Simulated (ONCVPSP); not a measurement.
## Transferability test, ONCV potential for Fr

* Element: Fr
* Generator: ONCVPSP 4.0.1
* Type: optimised norm-conserving Vanderbilt (ONCV)
* Functional: PBE
* Relativity: scalar-relativistic
* Frozen core: [Xe] 4f14 5d10
* Valence charge: 9
* Reference configuration: 6s2 6p6 7s1
* Partial waves: 6s+7s: rc 3.34 bohr, ncon 4, nbas 7, qcut 4.6 1/bohr, 3 projectors, debl 0.8 Ha; 6p: rc 3.94 bohr, ncon 4, nbas 7, qcut 3.8 1/bohr, 1 projector; d scattering state at 0.07 Ha: rc 3.24 bohr, ncon 4, nbas 7, qcut 3.3 1/bohr, 2 projectors, debl 2.6 Ha; f scattering state at 0.19 Ha: rc 4.10 bohr, ncon 3, nbas 6, qcut 3.3 1/bohr, 2 projectors, debl 3.3 Ha
* Local potential: polynomial inside 2.30 bohr (lpopt 5, dvloc0 6 Ha)
* Core correction: none

In the d channel the program set the typed energies aside and used 0.050, 2.650 Ha.

Energies are relative to the spin-unpolarised reference configuration 6s2 6p6 7s1; without spin polarisation the order of configurations can differ from experiment.

```csv
valence configuration,charge,ΔE all-electron (eV),error AE − PS (meV)
6s2 6p6 7s0,+1,4.035,+0.9
6s2 6p6 7s0.5,+0.5,1.534,0.0
6s2 6p6 7s0 7p1,0,1.607,+12
6s2 6p5 7s1,+1,16.277,-39
```

Levels in the configuration 6s2 6p6 7s0:

```json
{"level": "6s", "all-electron (eV)": "-33.740", "pseudo (eV)": "-33.736"}
{"level": "6p", "all-electron (eV)": "-17.415", "pseudo (eV)": "-17.407"}
```

Time and hardware: the ONCVPSP run behind this took 4.9 s on one thread (processor not recorded).
